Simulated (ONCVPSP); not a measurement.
**Scattering properties, ONCV potential for Pm (Z = 61)**

- Element: Pm (Z = 61)
- Generator: ONCVPSP 4.0.1
- Type: optimised norm-conserving Vanderbilt (ONCV)
- Functional: LDA (Perdew-Wang 92)
- Relativity: fully relativistic
- Frozen core: [Kr] 4d10
- Valence charge: 15
- Reference configuration: 4f5 5s2 5p6 6s1.5 6p0.5
- Partial waves: 5s+6s: rc 2.35 bohr, ncon 4, nbas 9, qcut 4.7 1/bohr, 2 projectors; 5p+6p: rc 3.10 bohr, ncon 4, nbas 9, qcut 5.6 1/bohr, 2 projectors; d scattering state at 0.09 Ha: rc 2.60 bohr, ncon 4, nbas 8, qcut 3.5 1/bohr, 2 projectors, debl 2.2 Ha; 4f: rc 1.00 bohr, ncon 4, nbas 8, qcut 19.5 1/bohr, 2 projectors, debl 1.1 Ha
- Local potential: polynomial inside 0.85 bohr (lpopt 1, dvloc0 4 Ha)
- Core correction: Teter function, fcfact 3.25, rcfact 1.05

Open shells are filled in proportion to 2j + 1.

In the d channel the program set the typed energies aside and used 0.050, 2.250 Ha (j = l + 1/2; the other j can differ).

The phase is arctan(r·R′/R) of the radial function R(r), unwrapped; energies in Ha, scanned from -3 to 5 Ha. A pole is an energy at which the radial function vanishes at the test radius. The pseudo phase is shifted by a multiple of π to meet the all-electron one at the reference energy, and phase errors are pseudo minus all-electron; the curves can meet again beyond the range given. Levels narrower than the energy grid can be missing from the lists of poles.

```
channel  radius (bohr)  reference energy (Ha)  poles, all-electron      poles, pseudo  unbroken range about the reference energy with phases within 0.05 rad  phase error 1 Ha above the reference energy (rad)
      s           2.38                  -0.15          -1.37, 3.21        -1.37, 3.07                                                              below 4.1                                             -0.003
   p3/2           3.14                  -0.06          -0.75, 1.66        -0.75, 1.67                                                        the whole range                                             +0.002
   p1/2           3.14                  -0.06          -0.89, 1.50  -0.89, 0.62, 1.53                                                              below 0.6                                             -3.135
   d5/2           2.64                   0.05           0.60, 4.28         0.60, 4.30                                                        the whole range                                             +0.000
   d3/2           2.64                   0.05           0.57, 4.22         0.57, 4.26                                                        the whole range                                             +0.000
   f7/2           1.01                  -0.10                 2.31               2.31                                                        the whole range                                             -0.000
   f5/2           1.01                  -0.12                 2.26               2.26                                                        the whole range                                             -0.000
```

Note: ghosts flagged at negative energy: s at -143.4 eV; GHOST(+) flagged for p1/2 at 17.7 eV, d5/2 at 303.1 eV. A true bound ghost makes a file unfit for plane-wave use.

Phases in the p3/2 channel:

```tsv
E (Ha)	all-electron	pseudo
-2.98	1.409	1.409
-2.54	1.390	1.390
-2.10	1.363	1.363
-1.66	1.315	1.315
-1.22	1.188	1.188
-0.78	-1.504	-1.504
-0.34	-1.919	-1.919
0.10	-2.592	-2.591
0.54	-4.205	-4.202
0.98	-4.550	-4.549
1.42	-4.669	-4.668
1.86	-4.746	-4.744
2.30	-4.829	-4.826
2.74	-4.996	-4.989
3.18	-6.199	-6.187
3.62	-7.549	-7.559
4.06	-7.719	-7.726
4.50	-7.785	-7.792
4.94	-7.825	-7.834
```

Time and hardware: the ONCVPSP run behind this took 12 s of wall time on one thread (processor not recorded).
